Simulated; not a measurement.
**A correction line for PBE0-D4/def2-TZVPP: vertical ionisation energy**

The vertical ionisation energy (cation less neutral) in eV of 8 molecular compounds of Zr: x at PBE0-D4/def2-TZVPP, y at CCSD(T)/def2-TZVPP. Shapes, held fixed at every level: PBE0-D4/def2-TZVP. Flexible molecules stand in one conformer, not always the lowest. Programs: an electronic-structure code.

| molecule | x (eV) | y (eV) |
| --- | --- | --- |
| CH6O3SeZr (SMILES C[Se][Zr]([OH])([OH])[OH]) | 8.06 | 8.08 |
| C3H9F2NSeZr (SMILES C[Se][Zr]([F])([F])[N](C)C) | 8.34 | ? |
| C3H9Cl2NOZr (SMILES CC[N](C)[Zr]([OH])([Cl])[Cl]) | 8.58 | 8.78 |
| C2H6F2INZr (SMILES C[N](C)[Zr]([F])([F])[I]) | 8.78 | 9.05 |
| C2H8ClNO2Zr (SMILES C[O][Zr]([NH2])([Cl])[O]C) | 9.12 | 9.31 |
| ZrI4 (SMILES [I][Zr]([I])([I])[I]) | 9.38 | 9.65 |
| C8H4Zr (SMILES C#[C][Zr]([C]#C)([C]#C)[C]#C) | 9.68 | 10.46 |
| Zr(CH3)(OH)F2 | 10.11 | 10.14 |

Task: Fit y = c + s·x to the known rows and predict y for C3H9F2NSeZr.

Result: 
1. Means of the 7 rows: x = 9.1014, y = 9.353.
2. Σ(Δx)² = 2.8897, Σ(Δx·Δy) = 3.2381, so the slope is 3.2381/2.8897 = 1.1206.
3. Intercept: 9.353 − (1.1206) × 9.1014 = -0.846. The largest residual of the fit is 0.46.
4. C3H9F2NSeZr: -0.846 + 1.1206 × 8.34 = 8.50 eV.

CCSD(T)/def2-TZVPP gives 8.43 eV, so the prediction is off by +0.07 eV, within the largest residual. Uncorrected, PBE0-D4/def2-TZVPP misses C3H9F2NSeZr by -0.09 eV, and the other rows by 0.25 on average. The line removes about 20 % of this miss, partly by chance. Left out in turn, the other rows are missed by 0.24 eV on average, no better than no correction. Cations run unrestricted. For atoms past krypton def2 sets carry core potentials with scalar relativity. Relativity is left out for Se. Outer-core shells of I, Se, Zr are correlated, in sets that cover them unevenly.

Wall-clock times with 5 to 17 atoms in the input: PBE0-D4/def2-TZVPP single point (8 runs), 2.5 to 10 s each on 2 to 4 threads, plus one NVIDIA H100 GPU for 7 of the runs; CCSD(T)/def2-TZVPP single point (8 runs), 3.7 to 50 s each on one NVIDIA H100 GPU, with 2 to 4 threads. They ran on 2 to 4 threads of AMD EPYC 7R13 (where recorded), plus one NVIDIA H100 GPU for 15 of the runs. Each time covers all that its run computed. Some hosts and some GPUs were shared, and the program was a development build.
